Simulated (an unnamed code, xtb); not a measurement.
## Relative energy of two isomers of C4H12GeO

Structure a: `[CH3][GeH2][O]C(C)C`, a singlet. Structure b: `C[CH2][Ge@H]([CH3])[O]C`, a singlet. Both are isolated molecules in the gas phase, relaxed with PBE0-D3(BJ)/def2-SVP; the shapes shown needn't be the lowest conformers.

a (Å):

```yaml
atoms:
  - { symbol: C, position_ang: [0.4901, 3.1661, -1.8031] }
  - { symbol: C, position_ang: [-0.6192, -0.9727, -1.5339] }
  - { symbol: C, position_ang: [-0.8073, -1.7196, -2.8410] }
  - { symbol: C, position_ang: [-1.7409, -1.2540, -0.5452] }
  - { symbol: Ge, position_ang: [0.1742, 1.5915, -0.7206] }
  - { symbol: O, position_ang: [-0.5427, 0.4023, -1.8435] }
  - { symbol: H, position_ang: [-0.4577, 3.5085, -2.2421] }
  - { symbol: H, position_ang: [0.9117, 3.9783, -1.1933] }
  - { symbol: H, position_ang: [1.1896, 2.9288, -2.6167] }
  - { symbol: H, position_ang: [-0.8041, 1.8858, 0.4399] }
  - { symbol: H, position_ang: [1.4740, 0.9728, -0.1530] }
  - { symbol: H, position_ang: [0.3377, -1.3075, -1.0781] }
  - { symbol: H, position_ang: [0.0187, -1.4929, -3.5303] }
  - { symbol: H, position_ang: [-0.8433, -2.8074, -2.6782] }
  - { symbol: H, position_ang: [-1.7472, -1.4043, -3.3205] }
  - { symbol: H, position_ang: [-1.8130, -2.3291, -0.3199] }
  - { symbol: H, position_ang: [-1.5802, -0.7217, 0.4054] }
  - { symbol: H, position_ang: [-2.7030, -0.9184, -0.9631] }
```

b (Å):

```xyz
18

C    -1.0347    1.4833   -3.0888
C    -0.1629    0.2507   -2.8803
C    -2.7054   -1.7349   -2.4885
C    -0.5043    0.1914    0.6324
Ge   -1.0244   -1.1029   -1.7587
O    -1.4879   -0.3282   -0.2084
H    -1.3193    1.9388   -2.1275
H    -0.5198    2.2536   -3.6846
H    -1.9698    1.2348   -3.6155
H     0.7955    0.5215   -2.4068
H     0.0980   -0.2230   -3.8422
H    -0.0429   -2.2579   -1.4336
H    -2.5451   -2.2483   -3.4481
H    -3.1826   -2.4345   -1.7878
H    -3.3852   -0.8859   -2.6499
H     0.0403    1.0464    0.1828
H     0.2528   -0.5633    0.9274
H    -0.9808    0.5577    1.5569
```

Problem. Estimate E(b) − E(a) at the level CCSD(T)/def2-SVP + ΔMP2/def2-TZVPP.

Solution. Too close to call at this level: CCSD(T)/def2-SVP + ΔMP2/def2-TZVPP gives E(b) − E(a) = −0.36 kcal/mol.

How the difference moves with the method:

```csv
level,geometry,E(b) − E(a) (kcal/mol),departure from the last row (kcal/mol),"job, with rough time for the two"
GFN2-xTB,GFN2-xTB,+12.20,+12.57,optimisation
HF/STO-3G,GFN2-xTB,−0.71,−0.35,"single point, 0.4 s"
r2SCAN-D4/def2-SVP,GFN2-xTB,+1.99,+2.35,"single point, 2.3 s"
PBE0-D3(BJ)/def2-SVP,PBE0-D3(BJ)/def2-SVP,+1.17,+1.54,"optimisation, 43 s"
HF/def2-SVP,PBE0-D3(BJ)/def2-SVP,+2.47,+2.84,part of the CCSD(T) run
MP2/def2-SVP,PBE0-D3(BJ)/def2-SVP,+2.46,+2.83,part of the CCSD(T) run
CCSD(T)/def2-SVP,PBE0-D3(BJ)/def2-SVP,+3.05,+3.42,single point
CCSD(T)/def2-SVP + ΔMP2/def2-TZVPP,PBE0-D3(BJ)/def2-SVP,−0.36,,"single point, 41 s"
```

As drawn, b has 1 C–Ge, 1 C–H in place of 1 C–C, 1 Ge–H.

The largest departure from CCSD(T)/def2-SVP + ΔMP2/def2-TZVPP is that of GFN2-xTB, 12.57 kcal/mol. The last row adds to CCSD(T) the change of the MP2 difference between the two basis sets, here −3.42 kcal/mol, a large step that makes the value less sure.

With thermal terms from frequencies at re-optimised GFN2-xTB minima (ideal gas, soft modes damped towards free rotors, one conformer each, 298.15 K, 1 atm): the zero-point term adds +0.74 kcal/mol; ΔH is +0.88 and ΔG −0.41 kcal/mol.

The correlated steps freeze 14 core orbitals; the filled d shell of Ge is correlated, in a basis made for valence electrons. Mirror images aren't counted in ΔG. Programs: unnamed code, xtb 6.7.1; the last row on 4 threads of Intel(R) Xeon(R) 6975P-C (Granite Rapids) on a shared host.
